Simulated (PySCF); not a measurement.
Substituent effects on chemical shifts

Parent skeleton `[CH:1]#[C:2][C:3]([CH3:4])=[O:5]`; one hydrogen on atom 1 is replaced by X. Hydrogens on one atom are averaged.

In vacuum, equivalent nuclei averaged, non-relativistic, a single conformation. Structure optimised with GFN2-xTB; shieldings: GIAO PBE0/pcSseg-1; PySCF 2.14.0 with density-fitted response routines.

Scale: 13C (σref 186.93) and 1H (σref 31.72) vs TMS; 17O (σref 336.08) against H2O (reference shieldings calculated alike).

Parent (X = H): C1 86.1, C2 84.4, C3 187.6, C4 36.7, O5 712.9, H(C4) 2.37 ppm. Effects are Δδ = δ(X) − δ(H), positive for deshielding.

Q: Give Δδ (ppm) for X = COO-, CHCl2, ethynyl, 2-thienyl, CH2CN, CF=CF2.

A: 
```tsv
X	SMILES	C1	C2	C3	C4	O5	H(C4)
COO-	CC(=O)C#CC(=O)[O-]	+32.5	+0.6	-2.0	-0.2	-97.7	-0.39
CHCl2	CC(=O)C#CC(Cl)Cl	+1.6	+11.7	-0.5	-0.3	+0.5	+0.11
ethynyl	C#CC#CC(C)=O	-2.5	-11.4	-0.2	+0.1	+9.4	+0.03
2-thienyl	CC(=O)C#Cc1cccs1	+3.8	+18.7	-1.5	-0.8	-20.9	+0.04
CH2CN	CC(=O)C#CCC#N	+0.7	+3.6	-0.3	-0.4	-5.0	+0.07
CF=CF2	CC(=O)C#CC(F)=C(F)F	-4.9	+28.5	-3.0	-1.3	-23.4	+0.10
```

Q: Which position responds most, and to which substituents?

A: O5: from -97.7 ppm with COO- to +9.4 ppm with ethynyl.

Unscaled 17O shifts of doubly bonded oxygen tend to come out too high, by tens of ppm or more. Experimental scales use liquid or dissolved standards, which lie at an offset from isolated H2O (liquid H2O: subtract about 36 ppm).

Run times: 7 timed runs behind this (PBE0/pcSseg-1 NMR shielding; inputs of 9 to 16 atoms) took 6 to 36 s of wall time each (median 18 s), on one thread of various AMD EPYC and Arm Neoverse processors (where recorded). Some hosts were shared, so the times are rough.
